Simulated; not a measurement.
Relaxation of GeC₅ with RKS PBE-D4/def2-SVP.

```sh
$ dft run in.yaml --threads 4 --pin off --events-out ev --progress --plain --max-ram 4787MiB
```

```yaml
crystal:
  periodic: [false, false, false]
  atoms:
    - {symbol: Ge, position_ang: [0.916850, 1.531740, 0.684590]}
    - {symbol: C, position_ang: [0.901610, -0.024900, -0.574490]}
    - {symbol: C, position_ang: [-0.640770, 0.579030, -0.033680]}
    - {symbol: C, position_ang: [-1.104370, -0.937430, 0.230480]}
    - {symbol: C, position_ang: [-0.321440, -0.576170, -0.964540]}
    - {symbol: C, position_ang: [0.248120, -0.572260, 0.657640]}
basis:
  gaussian: {orbitals: def2-SVP}
hamiltonian: {xc: pbe, dispersion: d4}
scf: {lower_state_search: "off"}
output: {orbitals: {seedname: orbitals}}
relax: {f_tol: 0.02, max_steps: 100}
```

Hardware: 4 threads of Arm Neoverse V1 on a shared host. Wall time 10 s.

Positions (Å) and forces (eV/Å) at steps 1, 2, 3, 4, 5, 6, 7, 8, 9, 10, 11, 13 of 13:

```xyz
6
step=1 energy=-61667.0425 eV
Ge    0.917    1.532    0.685    0.106    0.654    0.424
C     0.902   -0.025   -0.574    1.628   -0.286   -1.079
C    -0.641    0.579   -0.034   -1.070    0.712   -0.218
C    -1.104   -0.937    0.230   -2.167   -0.990    1.560
C    -0.321   -0.576   -0.965    0.937    0.503   -0.844
C     0.248   -0.572    0.658    0.566   -0.594    0.157
6
step=2 energy=-61667.1761 eV
Ge    0.909    1.542    0.694   -0.036    0.324    0.266
C     0.924   -0.029   -0.588    0.921   -0.470   -0.598
C    -0.647    0.581   -0.039   -0.795    0.501   -0.122
C    -1.129   -0.935    0.253   -0.835   -0.417    0.825
C    -0.313   -0.574   -0.965    0.454    0.384   -0.459
C     0.255   -0.586    0.645    0.291   -0.322    0.087
6
step=3 energy=-61667.2681 eV
Ge    0.885    1.551    0.709   -0.064   -0.043    0.059
C     0.964   -0.061   -0.608    0.329   -0.380   -0.060
C    -0.666    0.593   -0.048   -0.418   -0.001    0.010
C    -1.145   -0.926    0.288    0.328    0.113    0.051
C    -0.307   -0.556   -0.969   -0.106    0.212   -0.027
C     0.269   -0.601    0.628   -0.069    0.099   -0.034
6
step=4 energy=-61667.2591 eV rejected
Ge    0.827    1.528    0.692    0.368    0.257    0.310
C     1.067   -0.175   -0.618   -0.978   -0.136    0.102
C    -0.750    0.613   -0.032   -0.060   -0.634    0.335
C    -1.116   -0.919    0.330    0.395    0.648   -1.002
C    -0.306   -0.456   -0.978    0.093   -0.685    0.500
C     0.278   -0.591    0.607    0.182    0.550   -0.246
6
step=5 energy=-61667.3170 eV
Ge    0.867    1.543    0.712   -0.065   -0.139   -0.034
C     1.001   -0.112   -0.616    0.164   -0.157   -0.065
C    -0.706    0.597   -0.041   -0.239   -0.074    0.066
C    -1.128   -0.919    0.299    0.162    0.165   -0.177
C    -0.308   -0.524   -0.973   -0.059    0.082    0.214
C     0.274   -0.586    0.619    0.038    0.123   -0.005
6
step=6 energy=-61667.3194 eV
Ge    0.833    1.505    0.733    0.067    0.078   -0.066
C     1.057   -0.187   -0.652   -0.015    0.088   -0.103
C    -0.774    0.605   -0.039   -0.166    0.054    0.204
C    -1.106   -0.896    0.313    0.056    0.225   -0.559
C    -0.296   -0.493   -0.940   -0.411   -0.286   -0.513
C     0.285   -0.533    0.585    0.469   -0.158    1.037
6
step=7 energy=-61667.3463 eV
Ge    0.843    1.514    0.715    0.037    0.049   -0.030
C     1.054   -0.176   -0.638   -0.528   -0.093   -0.050
C    -0.771    0.604   -0.026   -0.040   -0.294    0.072
C    -1.108   -0.902    0.296    0.068    0.295   -0.339
C    -0.306   -0.492   -0.960    0.345    0.047    0.364
C     0.288   -0.548    0.613    0.118   -0.003   -0.016
6
step=8 energy=-61667.3465 eV
Ge    0.842    1.514    0.715    0.043    0.054   -0.027
C     1.054   -0.176   -0.639   -0.529   -0.094   -0.049
C    -0.771    0.604   -0.025   -0.045   -0.294    0.069
C    -1.108   -0.902    0.296    0.067    0.291   -0.338
C    -0.306   -0.492   -0.960    0.346    0.047    0.361
C     0.289   -0.548    0.613    0.119   -0.004   -0.016
6
step=9 energy=-61667.3508 eV
Ge    0.845    1.519    0.715    0.098   -0.051   -0.023
C     1.022   -0.159   -0.646    0.665    0.134   -0.102
C    -0.755    0.592    0.000   -0.280    0.044    0.097
C    -1.107   -0.893    0.270   -0.301   -0.112    0.102
C    -0.304   -0.487   -0.957   -0.171   -0.092   -0.082
C     0.299   -0.571    0.617   -0.011    0.078    0.008
6
step=10 energy=-61667.3635 eV
Ge    0.839    1.509    0.720    0.053   -0.046   -0.054
C     1.050   -0.178   -0.662   -0.075   -0.008    0.017
C    -0.784    0.590    0.018   -0.093    0.062    0.000
C    -1.110   -0.886    0.265    0.066   -0.068    0.005
C    -0.303   -0.474   -0.951    0.101    0.063    0.001
C     0.308   -0.561    0.610   -0.051   -0.003    0.031
6
step=11 energy=-61667.3650 eV
Ge    0.848    1.498    0.702    0.030    0.114    0.054
C     1.055   -0.181   -0.652   -0.066   -0.019   -0.063
C    -0.805    0.590    0.021    0.008   -0.053    0.056
C    -1.104   -0.896    0.260    0.033    0.083   -0.052
C    -0.296   -0.461   -0.948    0.059   -0.087    0.027
C     0.302   -0.551    0.618   -0.065   -0.038   -0.021
6
step=13 energy=-61667.3662 eV
Ge    0.848    1.503    0.706    0.001    0.001    0.000
C     1.052   -0.178   -0.657   -0.004   -0.001   -0.002
C    -0.800    0.589    0.025   -0.001   -0.002   -0.001
C    -1.106   -0.893    0.257    0.003    0.001    0.000
C    -0.296   -0.465   -0.949    0.005    0.002    0.002
C     0.302   -0.556    0.617   -0.004   -0.001    0.001
```

The restricted singlet is unstable towards broken spin symmetry in Hartree–Fock (as tested in another run); at PBE-D4/def2-SVP this wasn't settled. Another isomer (singlet) lies 1.81 eV lower at PBE0-D4/def2-TZVP; other spin states weren't run for this one.
